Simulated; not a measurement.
# Nudged elastic band run: C₁₈N

The input (input.yaml):

```yaml
crystal:
  lattice:
    - [7.398, 0.0, 0.0]
    - [-3.699, 6.406856, 0.0]
    - [0.0, 0.0, 12.0]
  atoms:
    - { symbol: C, position: [-0.00817446, -0.00470735, 0.10964581] }
    - { symbol: C, position: [0.23009539, 0.114427, 0.10971376] }
    - { symbol: C, position: [-0.00108962, 0.3318853, 0.08067412] }
    - { symbol: C, position: [0.22303336, 0.44394289, 0.08067598] }
    - { symbol: C, position: [-0.00108973, 0.66578707, 0.08069736] }
    - { symbol: C, position: [0.22303454, 0.77785109, 0.08069897] }
    - { symbol: C, position: [0.33610967, -0.00255792, 0.08358091] }
    - { symbol: C, position: [0.55508742, 0.10995869, 0.07495938] }
    - { symbol: C, position: [0.3361101, 0.33742058, 0.08355885] }
    - { symbol: C, position: [0.55509421, 0.44388442, 0.07495362] }
    - { symbol: C, position: [0.33471168, 0.66673449, 0.07684545] }
    - { symbol: C, position: [0.55469708, 0.77672733, 0.07598176] }
    - { symbol: C, position: [0.6668447, -0.00023515, 0.07493121] }
    - { symbol: C, position: [0.88583398, 0.11228356, 0.08352742] }
    - { symbol: C, position: [0.66724832, 0.33300315, 0.07600959] }
    - { symbol: C, position: [0.88723245, 0.44299628, 0.07685708] }
    - { symbol: C, position: [0.66685106, 0.6658358, 0.07493912] }
    - { symbol: C, position: [0.8858342, 0.77230429, 0.08355026] }
    - { symbol: "N", position: [0.11089914, 0.05488208, 0.21319874], spin: 0.28 }
magnetization:
  spin_polarized: true
basis:
  ecutwfc: 420.0
kpoints:
  mp_grid: { grid: [2, 2, 1] }
hamiltonian:
  xc: pbe
scf:
  occupations: { method: gaussian, width: 0.05 }
  lower_state_search: "off"
neb:
  images: 5
  f_tol: 0.03
  initial_path: idpp
  max_iterations: 39
  final_atoms:
    - { symbol: C, position: [0.00018439, -0.00083087, 0.07493912] }
    - { symbol: C, position: [0.21916753, 0.10563762, 0.08355026] }
    - { symbol: C, position: [0.00017803, 0.33309818, 0.07493121] }
    - { symbol: C, position: [0.21916731, 0.44561689, 0.08352742] }
    - { symbol: C, position: [0.00058165, 0.66633648, 0.07600959] }
    - { symbol: C, position: [0.22056578, 0.77632961, 0.07685708] }
    - { symbol: C, position: [0.3322436, -0.0008796, 0.08069736] }
    - { symbol: C, position: [0.55636787, 0.11118442, 0.08069897] }
    - { symbol: C, position: [0.32515887, 0.32862598, 0.10964581] }
    - { symbol: C, position: [0.56342872, 0.44776033, 0.10971376] }
    - { symbol: C, position: [0.33224371, 0.66521863, 0.08067412] }
    - { symbol: C, position: [0.55636669, 0.77727622, 0.08067598] }
    - { symbol: C, position: [0.66804501, 6.782e-05, 0.07684545] }
    - { symbol: C, position: [0.88803041, 0.11006066, 0.07598176] }
    - { symbol: C, position: [0.669443, 0.33077541, 0.08358091] }
    - { symbol: C, position: [0.88842075, 0.44329202, 0.07495938] }
    - { symbol: C, position: [0.66944343, 0.67075391, 0.08355885] }
    - { symbol: C, position: [0.88842754, 0.77721775, 0.07495362] }
    - { symbol: "N", position: [0.44423247, 0.38821541, 0.21319874] }
  order_check: true
```

Launched with:

```bash
$ dft run input.yaml --threads 2 --pin off --max-ram 5120MiB --backend cpu --events-out ev --progress --plain --runs-dir out
```

Output, in part (warnings, iteration lines):

```
NEB end point (image 0): max|allowed force component| = 1.636e-2 eV/Å (the criterion of neb.relax_end_points is 1.000e-2)
NEB end point (image 6): max|allowed force component| = 1.636e-2 eV/Å (the criterion of neb.relax_end_points is 1.000e-2)
NEB iter   1: max|band force component| = 2.894e0 eV/Å  barrier→ = 2.0675 eV  barrier← = 2.0675 eV  Δτ_max = 0.1593 Å  (142 SCF iters)
NEB iter   2: max|band force component| = 2.850e0 eV/Å  barrier→ = 1.4226 eV  barrier← = 1.4226 eV  Δτ_max = 0.2000 Å  (74 SCF iters)
NEB iter   3: max|band force component| = 3.519e0 eV/Å  barrier→ = 0.9790 eV  barrier← = 0.9790 eV  Δτ_max = 0.1040 Å  (90 SCF iters)
NEB iter   4: max|band force component| = 1.445e0 eV/Å  barrier→ = 0.8680 eV  barrier← = 0.8680 eV  Δτ_max = 0.0500 Å  (72 SCF iters)
NEB iter   5: max|band force component| = 8.210e-1 eV/Å  barrier→ = 0.7713 eV  barrier← = 0.7713 eV  Δτ_max = 0.0677 Å  (62 SCF iters)
NEB iter   6: max|band force component| = 5.724e-1 eV/Å  barrier→ = 0.7087 eV  barrier← = 0.7087 eV  Δτ_max = 0.0149 Å  (64 SCF iters)
NEB iter   7: max|band force component| = 1.833e0 eV/Å  barrier→ = 0.6929 eV  barrier← = 0.6929 eV  CI = image 1  Δτ_max = 0.0997 Å  (52 SCF iters)
NEB iter   8: max|band force component| = 1.335e0 eV/Å  barrier→ = 0.9691 eV  barrier← = 0.9691 eV  CI = image 1  Δτ_max = 0.2000 Å  (65 SCF iters)
[... lines left out ...]
NEB iter  11: max|band force component| = 1.137e0 eV/Å  barrier→ = 1.0846 eV  barrier← = 1.0846 eV  CI = image 4  Δτ_max = 0.0679 Å  (76 SCF iters)
NEB iter  12: max|band force component| = 4.160e-1 eV/Å  barrier→ = 1.0834 eV  barrier← = 1.0834 eV  CI = image 4  Δτ_max = 0.0135 Å  (60 SCF iters)
NEB iter  13: max|band force component| = 1.496e-1 eV/Å  barrier→ = 1.0833 eV  barrier← = 1.0833 eV  CI = image 4  Δτ_max = 0.0057 Å  (52 SCF iters)
```

The run converged. The profile has 2 maxima (images 1, 4) with wells between them (image 3): this band takes more than one step, which may be the mechanism or a detour left from its start path. By the program's own check the climbing image is of a kind that is not told: a solve is, or may be, on another electronic state (lowest curvatures found: -13.62 and 2.53 eV/Å²). Limits of this set-up: coarse k mesh, slab without dipole correction, a typed lattice constant that wasn't relaxed here.

Final band (atoms are numbered from 1 in the order of the input):

| image | path coordinate (Å) | energy (eV) | C1–N19 (Å) | C2–N19 (Å) | C9–N19 (Å) |
| --- | --- | --- | --- | --- | --- |
| 0 | 0.00 | 0.00 | 1.46 | 1.46 | 2.47 |
| 1 | 0.60 | 0.68 | 1.64 | 1.46 | 2.10 |
| 2 | 1.20 | 0.48 | 2.17 | 1.45 | 1.60 |
| 3 | 1.80 | 0.08 | 2.52 | 1.48 | 1.45 |
| 4 | 2.40 | 1.08 | 2.87 | 1.91 | 1.48 |
| 5 | 2.82 | 0.31 | 3.21 | 2.24 | 1.46 |
| 6 | 3.24 | 0.00 | 3.52 | 2.47 | 1.46 |

The run took 29 min on 2 threads of Arm Neoverse V1, on a shared host, peak memory 1.9 GiB.
